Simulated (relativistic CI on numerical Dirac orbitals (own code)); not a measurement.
## Energy levels of Sg CI

Computed by Dirac-Coulomb-Breit CI, separate exchange-only KLI orbitals for each configuration, QED by a radiative potential, unscaled Slater integrals (own radial code, finite nucleus).

CI space (outside the closed core 1s2): 2s2.2p2, 2s.2p3, 2p4, 2s2.2p.3s, 2s2.2p.3p, 2s2.2p.3d, 2p3.3s, 2p3.3p, 2s.2p2.3s, 2p3.3d, 2s.2p2.3p, 2s2.2p.4s, 2s.2p2.3d, 2s2.2p.4p, 2s2.2p.4d, 2s2.2p.4f. Levels of other configurations are missing.

The lowest level is 2s2.2p2 3P_0, with 67 % of that term; Hund's rules for 2s2.2p2 give 3P with J = 0, in agreement.

```csv
No.,Configuration,Term,J,E (Ry),%,Next component (%),jj configuration (%)
1,2s2.2p2,3P,0,0.00,67,33 1S,2p1/2^2 (100)
2,2s2.2p2,3P,1,608.26,100,,2p1/2 2p3/2 (100)
3,2s2.2p2,1D,2,609.13,66,34 3P,2p1/2 2p3/2 (100)
4,2s.2p3,3P°,2,649.04,50,23 5S°,2s 2p3/2 (100)
5,2s.2p3,1P°,1,660.20,33,29 3D°,2s 2p3/2 (100)
6,2s2.2p2,3P,2,1224.61,66,33 1D,2p3/2^2 (99)
7,2s2.2p2,1S,0,1232.73,66,33 3P,2p3/2^2 (99)
8,2s.2p3,5S°,2,1255.47,51,45 3D°,2s 2p1/2 2p3/2^2 (100)
9,2s.2p3,3D°,3,1258.46,100,,2s 2p1/2 2p3/2^2 (100)
10,2s.2p3,3P°,0,1268.72,100,,2s 2p1/2 2p3/2^2 (100)
11,2s.2p3,1D°,2,1271.23,74,21 3D°,2s 2p1/2 2p3/2^2 (100)
12,2s.2p3,3S°,1,1271.29,54,43 3D°,2s 2p1/2 2p3/2^2 (100)
13,2s.2p3,3P°,1,1271.80,65,33 1P°,2s 2p1/2 2p3/2^2 (100)
14,2p4,3P,2,1314.37,67,33 1D,2p3/2^2 (99)
15,2p4,1S,0,1322.62,66,34 3P,2p3/2^2 (99)
16,2s.2p3,3P°,2,1880.07,50,21 5S°,2s 2p3/2^3 (100)
17,2s.2p3,1P°,1,1891.19,34,27 3D°,2s 2p3/2^3 (100)
18,2s2.2p.3s,3P°,0,1905.90,100,,2p1/2 3s (100)
19,2s2.2p.3s,3P°,1,1906.07,67,33 1P°,2p1/2 3s (100)
20,2s2.2p.3p,3D,1,1916.79,74,22 1P,2p1/2 3p1/2 (100)
21,2s2.2p.3p,3P,0,1924.71,66,33 1S,2p1/2 3p1/2 (99)
22,2p4,3P,1,1927.59,100,,2p1/2 2p3/2^3 (100)
23,2p4,1D,2,1928.47,67,33 3P,2p1/2 2p3/2^3 (100)
24,2s.2p2.3s,5P,1,1944.62,38,33 3S,2s 2p1/2^2 3s (100)
25,2s.2p2.3s,3P,0,1950.60,66,32 1S,2s 2p1/2^2 3s (99)
26,2s.2p2.3p,3P°,1,1956.96,33,19 5D°,2s 2p1/2^2 3p1/2 (100)
27,2s.2p2.3p,3P°,0,1957.46,54,38 5D°,2s 2p1/2^2 3p1/2 (100)
28,2s2.2p.3p,3D,2,2099.90,51,33 1D,2p1/2 3p3/2 (100)
29,2s2.2p.3p,3P,1,2100.12,50,30 3S,2p1/2 3p3/2 (100)
30,2s2.2p.3d,3F°,2,2107.02,75,20 1D°,2p1/2 3d3/2 (100)
```

Energies count from the lowest computed level; ° marks odd parity. Filled j subshells are mostly left out of the jj labels.

The mean weight of the leading LS term, summed over parents, in these 30 levels is 65 %, and that of the leading jj configuration (from the same eigenvectors) 100 %, so jj coupling describes them better and the LS labels are nominal.

At this charge energies of transitions that change n are usually good to better than 1 %, and those within a shell (Δn = 0) to a few per cent.

LS names give the leading component of a level, which can be under half, so a name can repeat, a term be missing and a line seem to break the LS rules.

Cost: the calculation behind this took 1.3 s (wall time) on one thread (processor not recorded).
